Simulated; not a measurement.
All-electron atom: Md I in [Rn] 5f13 7s2. Calculated with a radial shooting solver on a logarithmic mesh with Libxc functionals: Dirac Kohn-Sham, BLYP, spin-unpolarised, spherical densities, finite nucleus; open shells fill j = l - 1/2 first; Fermi nuclear charge, rms radius 5.89 fm (estimated from 0.836 A^(1/3) + 0.57 fm).

Radial electron density D(r) = 4 pi r^2 rho(r):

```
   r/bohr * D(r) (the largest magnitude, 197, reaches the edge; | marks zero)
 0.001307 |              *
   0.0018 |                    *
 0.002478 |                           *
 0.003413 |                                  *
 0.004738 |                                         *
 0.006524 |                                             *
 0.008985 |                                             *
  0.01237 |                                         *
  0.01704 |                                       *
  0.02365 |                                              *
  0.03257 |                                                      *
  0.04486 |                                                    *
  0.06178 |                                             *
  0.08576 |                                                   *
   0.1181 |                                                    *
   0.1626 |                                     *
    0.224 |                                       *
   0.3084 |                                  *
   0.4282 |                *
   0.5897 |              *
    0.812 |          *
    1.118 |     *
    1.552 |  *
    2.138 |*
    2.944 *
    4.054 *
    5.583 *
    7.751 *
    10.67 *
```

D(r) has 4 maxima, at r = 0.00730, 0.0364, 0.104, 0.251 bohr, and minima at 0.0157, 0.0643, 0.180 bohr, inside which lie 2.13, 10.76, 30.26 electrons.

The calculation behind this took 0.28 s on one thread of Arm Neoverse N1. The host was shared with other jobs.
